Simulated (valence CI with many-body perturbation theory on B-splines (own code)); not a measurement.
# Forbidden lines of Md XCV

Computed by configuration interaction combined with many-body perturbation theory (CI+MBPT): five valence electrons over a frozen Dirac-Fock core [He], radial functions for each j: 9 s, 9 p, 8 d, 6 f, 3 g, 1 h, with the one-electron correlation potential Σ1, the two-electron term Σ2, the three-electron term Σ3, Breit, model QED; selected CI, second order for the rest (own B-spline code, finite nucleus).

No measured spectrum was set against this ion. As an estimate, large intervals hold to a few tenths of a per cent, small ones and those within an open d or f shell to about a per cent. Among the levels kept, up to 1500 cm⁻¹ of a level comes from second order outside the variational space, and about a tenth of that is noise between levels of different J, which matters for small intervals.

Lines 51 to 74 of 74 in falling wavelength, among levels below 25466 eV, chosen from the decays that carry over 1 % of a level's rate. Wavelengths and rates use the calculated energies. Electric multipoles are in the length gauge, E1 and E2 with the static RPA response of the core. Weak lines are less certain than strong ones. Lines between different terms over intervals too small for the method are left out, as are lines whose strength nearly cancels. The highest levels of a list are the least certain.

Levels are named by their leading jj configuration (3d3/2^4 stands for four electrons in 3d with j = 3/2), which in mixed levels can hold well under half, so a name can repeat and another be missing. Letters in brackets count levels of one name in rising energy.

```
λ vac (nm)                               Upper                       Lower  Type   A (s⁻¹)  Branch %
   0.06824  (2s^2 2p1/2 2p3/2 3p3/2) J=1/2 [b]  (2s^2 2p1/2 2p3/2^2) J=5/2    E2  1.23e+13      16.8
   0.06817  (2s^2 2p1/2 2p3/2 3p3/2) J=1/2 [b]  (2s^2 2p1/2 2p3/2^2) J=3/2    E2  6.63e+12       9.0
   0.06651      (2s^2 2p1/2 2p3/2 3d5/2) J=9/2  (2s^2 2p1/2 2p3/2^2) J=5/2    M2  9.82e+11      46.4
   0.06651      (2s^2 2p1/2 2p3/2 3d5/2) J=9/2  (2s^2 2p1/2 2p3/2^2) J=5/2    E3  6.58e+10       3.1
   0.05075  (2s^2 2p1/2 2p3/2 3p3/2) J=5/2 [a]  (2s^2 2p1/2^2 2p3/2) J=3/2    E2  1.91e+12       3.5
   0.05075  (2s^2 2p1/2 2p3/2 3p3/2) J=5/2 [a]  (2s^2 2p1/2^2 2p3/2) J=3/2    M1  9.96e+11       1.8
   0.05075          (2s^2 2p1/2^2 4p3/2) J=3/2  (2s^2 2p1/2^2 2p3/2) J=3/2    E2  5.71e+12       3.4
   0.05074  (2s^2 2p1/2 2p3/2 3p3/2) J=1/2 [a]  (2s^2 2p1/2^2 2p3/2) J=3/2    E2  4.27e+12       7.6
   0.05074  (2s^2 2p1/2 2p3/2 3p3/2) J=1/2 [a]  (2s^2 2p1/2^2 2p3/2) J=3/2    M1  6.64e+11       1.2
   0.05073  (2s^2 2p1/2 2p3/2 3p3/2) J=3/2 [a]  (2s^2 2p1/2^2 2p3/2) J=3/2    E2  6.18e+12      10.2
   0.05073      (2s^2 2p1/2 2p3/2 3p3/2) J=7/2  (2s^2 2p1/2^2 2p3/2) J=3/2    E2  1.01e+13      17.2
   0.05065  (2s^2 2p1/2 2p3/2 3p3/2) J=3/2 [b]  (2s^2 2p1/2^2 2p3/2) J=3/2    E2  1.57e+12       2.9
   0.05065  (2s^2 2p1/2 2p3/2 3p3/2) J=3/2 [b]  (2s^2 2p1/2^2 2p3/2) J=3/2    M1  1.13e+12       2.1
   0.05063  (2s^2 2p1/2 2p3/2 3p3/2) J=5/2 [b]  (2s^2 2p1/2^2 2p3/2) J=3/2    E2  7.61e+12      13.3
   0.05055  (2s^2 2p1/2 2p3/2 3p3/2) J=1/2 [b]  (2s^2 2p1/2^2 2p3/2) J=3/2    E2  5.27e+12       7.2
   0.05007          (2s^2 2p1/2^2 4f7/2) J=7/2  (2s^2 2p1/2^2 2p3/2) J=3/2    E2  4.18e+13       3.7
   0.04970      (2s 2p1/2^2 2p3/2 3p3/2) J=7/2  (2s^2 2p1/2^2 2p3/2) J=3/2    M2  8.75e+11       1.9
   0.04960      (2s^2 2p1/2 2p3/2 3d5/2) J=9/2  (2s^2 2p1/2^2 2p3/2) J=3/2    E3  2.39e+11      11.3
   0.04939  (2s 2p1/2^2 2p3/2 3d3/2) J=5/2 [a]  (2s^2 2p1/2^2 2p3/2) J=3/2    E2  3.79e+13       5.6
   0.04937      (2s 2p1/2^2 2p3/2 3d3/2) J=7/2  (2s^2 2p1/2^2 2p3/2) J=3/2    E2  6.53e+13      20.3
   0.04937  (2s 2p1/2^2 2p3/2 3d3/2) J=3/2 [a]  (2s^2 2p1/2^2 2p3/2) J=3/2    E2  1.33e+13       1.0
   0.04911  (2s 2p1/2^2 2p3/2 3d3/2) J=3/2 [b]  (2s^2 2p1/2^2 2p3/2) J=3/2    E2  4.80e+13       3.8
   0.04910  (2s 2p1/2^2 2p3/2 3d3/2) J=5/2 [b]  (2s^2 2p1/2^2 2p3/2) J=3/2    E2  3.23e+13       4.0
   0.04907  (2s 2p1/2^2 2p3/2 3d3/2) J=1/2 [b]  (2s^2 2p1/2^2 2p3/2) J=3/2    E2  6.44e+13       4.6
```

Timing: the run behind this took 2.9 min of wall time on one thread of Arm Neoverse V1. The host was shared with other jobs, which can slow a run.
